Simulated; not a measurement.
Species: Ca+. Configuration: [Ar] 4p1 (not the ground configuration). Method: scalar-relativistic Kohn-Sham, SCAN, spin-polarised, spherical densities, finite nucleus; open shells are filled with parallel spins first; meta-GGA in the generalised Kohn-Sham scheme; Fermi nuclear charge, rms radius 3.4776 fm; computed with a radial shooting solver on a logarithmic mesh with Libxc functionals.

Unscreened Slater integrals over Kohn-Sham orbitals (eV). They are taken over the spin-up orbitals.

| integral | value |
|---|---|
| F0(4p,4p) | 5.5602 |
| F2(4p,4p) | 3.0282 |
| F0(4p,3p) | 7.1393 |
| F2(4p,3p) | 1.2721 |
| G0(4p,3p) | 0.30966 |
| G2(4p,3p) | 0.35623 |
| F0(4p,3s) | 7.1831 |
| G1(4p,3s) | 0.38630 |
| F0(4p,2p) | 7.5820 |
| F2(4p,2p) | 0.35776 |
| G0(4p,2p) | 0.12566 |
| G2(4p,2p) | 0.13211 |
| F0(3p,3p) | 19.490 |
| F2(3p,3p) | 9.8171 |
| F0(3p,3s) | 20.313 |
| G1(3p,3s) | 13.526 |
| F0(3p,2p) | 26.525 |
| F2(3p,2p) | 4.8500 |
| G0(3p,2p) | 1.9021 |
| G2(3p,2p) | 1.9438 |
| F0(3s,3s) | 21.249 |
| F0(3s,2p) | 28.231 |
| G1(3s,2p) | 2.1826 |
| F0(2p,2p) | 76.118 |
| F2(2p,2p) | 35.589 |

Derived for the open shells (J is the average intra-shell exchange parameter used in DFT+U). 4p: J = F2/5 = 0.6056 eV.

Timing: the calculation behind this needed 0.3 s of wall time on one thread (processor not recorded).
